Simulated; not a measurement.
Values are calculated unless marked as measured or tabulated.
Problem. Coulomb parameter of the 5d shell of the iridium ion Ir+ in the model configuration [Xe] 4f14 5d6 6s1 6p1, as a second difference U = [E(n + 0.5) + E(n - 0.5) - 2 E(n)] / (0.5)^2 with all orbitals relaxed. "Bare": the charge of the atom changes with n. "Screened": the 6p shell takes up the change at fixed total charge, which measures U(5d,5d) + U(6p,6p) - 2 U(5d,6p). Code: a radial shooting solver on a logarithmic mesh with Libxc functionals. Model: scalar-relativistic Kohn-Sham, PBE, spin-unpolarised, spherical densities, point nucleus. Estimate both.

Solution. U(bare) = 10.996 eV, U(screened by 6p) = 2.313 eV, against the Slater integral F0(5d,5d) = 15.379 eV with frozen orbitals.

Time and hardware: 5 timed runs behind this took 0.23 to 0.24 s of wall time each (median 0.24 s), on one thread (processor not recorded).
